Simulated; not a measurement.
CH$_{3}$FO$_{2}$Si, SMILES `O[Si@H]1O[C@H]1F`. The species carries charge 0 and has multiplicity 1.

| atom | x (Å) | y (Å) | z (Å) |
| --- | --- | --- | --- |
| O1 | -1.376 | -0.991 | -0.864 |
| Si2 | -0.325 | 0.230 | -0.680 |
| O3 | -0.248 | 1.053 | 0.760 |
| C4 | 0.940 | 0.252 | 0.614 |
| F5 | 0.969 | -0.774 | 1.521 |
| H6 | -1.468 | -1.614 | -0.139 |
| H7 | -0.351 | 1.016 | -1.921 |
| H8 | 1.858 | 0.828 | 0.709 |

Task: List the harmonic frequencies (cm⁻¹, unscaled) at PBE0-D4/def2-TZVP. (Best estimate.)

Result: The calculation gave: 139, 242, 370, 396, 497, 602, 722, 741, 802, 886, 952, 1049, 1127, 1190, 1351, 2312, 3137, 3898.

Task: Is this a minimum?

Result: Yes, all 18 modes are real.

Task: Give the ideal-gas thermochemistry at 298.15 K and 1 bar (rigid rotor, harmonic oscillator; point group C1, symmetry number 1).

Result: Zero-point energy 122.1 kJ/mol; H(298) − E = 139.0 kJ/mol; entropy 311.8 J/(mol·K), of which translation 165.5, rotation 108.7, vibration 37.6; G(298) − E = 46.0 kJ/mol.

Task: Rotational constants (cm⁻¹)?

Result: 0.253, 0.1105, 0.08915.

Wall times of runs on this molecule (8 atoms): PBE0-D4/def2-TZVP relaxation, 35 s; PBE0-D4/def2-TZVP vibrational analysis, 2.4 min. They ran on 2 threads of Arm Neoverse V1. The hosts were shared, so the times are rough. The program was a development build.
